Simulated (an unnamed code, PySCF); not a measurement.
Al(H)2(Me)(AsH3) (CH₈AlAs), SMILES [AsH3].[CH3][AlH2] (of its parts, which are bonded in the computed structure), neutral, multiplicity 1.

Coordinates come from a ωB97X-D3(BJ)/def2-SVP optimisation. The structure was generated by enumeration; whether it is a known compound was not checked.

Vertical ionisation energy (IE) and electron affinity (EA) in eV. Rows of orbital energies are one-electron estimates. Where ΔSCF, EOM or ADC give a negative EA the extra electron is unbound and the value depends on the basis.

| level | IE | EA |
|---|---|---|
| −ε(HOMO), −ε(LUMO), HF/def2-TZVP (PySCF) | ___ | ___ |
| −ε(HOMO), −ε(LUMO), PBE/def2-TZVP (PySCF) | 6.26 | 1.09 |
| ΔSCF, PBE0/def2-SVPD (unnamed code), final states of multiplicity 2 and 2 | 9.52 | -0.97 |
| ΔSCF, PBE/def2-SVPD (unnamed code), final states of multiplicity 2 and 2 | 9.26 | -0.80 |

Q: Some entries are withheld; supply them. (The exact figures need the calculation; the answer reports its results.)

A: 
- −ε(HOMO), −ε(LUMO), HF/def2-TZVP (PySCF), IE: 10.53
- −ε(HOMO), −ε(LUMO), HF/def2-TZVP (PySCF), EA: -2.66

Q: What vertical singlet–triplet gap does ΔSCF give with PBE0/def2-SVPD (unnamed code) and with PBE/def2-SVPD (unnamed code)? (An estimate is asked for; the answer gives what the named calculation found.)

A: 6.04 and 5.56 eV (triplet above singlet where positive).
